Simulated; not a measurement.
The gradient vanishes at this geometry of [BeH2]+ (point group D∞h).

```xyz
3

Be    -0.0001    -0.0001     0.0000
H      0.6153    -0.8165     1.0631
H     -0.6152     0.8165    -1.0632
```
Charge +1, spin multiplicity 2.

### Question
Minimum or saddle, according to PBE/cc-pVTZ, unrestricted?

### Answer
Saddle of order 2, 191i, 191i cm⁻¹. Harmonic wavenumbers (cm⁻¹): 191i, 191i, 1154, 1594. The lowest imaginary mode moves mainly H2, H3. Stepping along it and relaxing lowers the energy by 1.79 kcal/mol: the bonds are kept (that point against this one: Be–H 1.42 against 1.47 Å; the H–Be–H angle closes by 91° from linear), and the point group is then C2v (minimum). At the final point <S²> = 0.75.
